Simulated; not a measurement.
Results of a calculation; reference values are marked as such.
Species: Cm V. Configuration: [Rn] 5f5 7p1 (not the ground configuration). Level of theory: scalar-relativistic Kohn-Sham, PBE, spin-unpolarised, spherical densities, finite nucleus; Fermi nuclear charge, rms radius 5.8153 fm (a radial shooting solver on a logarithmic mesh with Libxc functionals).

Radial electron density D(r) = 4 pi r^2 rho(r):

| r (bohr) | D(r) (e/bohr) |
|---|---|
| 0.001349 | 39.71 |
| 0.001571 | 47.27 |
| 0.001843 | 56.34 |
| 0.002163 | 66.51 |
| 0.002518 | 77.08 |
| 0.002955 | 88.91 |
| 0.003467 | 101.0 |
| 0.004037 | 112.3 |
| 0.004737 | 123.1 |
| 0.005559 | 132.0 |
| 0.006472 | 137.9 |
| 0.007595 | 140.6 |
| 0.008841 | 139.7 |
| 0.01038 | 135.6 |
| 0.01218 | 129.6 |
| 0.01417 | 124.6 |
| 0.01663 | 122.9 |
| 0.01952 | 127.9 |
| 0.02272 | 139.7 |
| 0.02667 | 158.0 |
| 0.03129 | 177.1 |
| 0.03643 | 189.2 |
| 0.04275 | 189.8 |
| 0.04977 | 178.6 |
| 0.05841 | 161.5 |
| 0.06854 | 151.6 |
| 0.07979 | 156.8 |
| 0.09364 | 173.7 |
| 0.1099 | 185.4 |
| 0.1279 | 176.7 |
| 0.1501 | 148.2 |
| 0.1748 | 122.5 |
| 0.2051 | 116.9 |
| 0.2407 | 129.8 |
| 0.2802 | 136.0 |
| 0.3288 | 118.3 |
| 0.3858 | 84.75 |
| 0.4492 | 58.69 |
| 0.5271 | 47.45 |
| 0.6186 | 44.84 |
| 0.7201 | 40.11 |
| 0.8451 | 31.11 |
| 0.9838 | 22.87 |
| 1.155 | 17.05 |
| 1.355 | 12.99 |
| 1.577 | 9.240 |
| 1.851 | 5.410 |
| 2.172 | 2.604 |
| 2.529 | 1.220 |
| 2.967 | 0.6813 |
| 3.482 | 0.4753 |
| 4.054 | 0.3012 |
| 4.757 | 0.1368 |
| 5.538 | 0.04491 |
| 6.499 | 0.008864 |
| 7.627 | 0.001035 |

D(r) has 4 maxima, at r = 0.00784, 0.0398, 0.112, 0.274 bohr, and minima at 0.0161, 0.0702, 0.195 bohr, inside which lie 1.82, 10.78, 30.14 electrons.

Timing: the run behind this took 0.19 s (wall time) on one thread (processor not recorded).
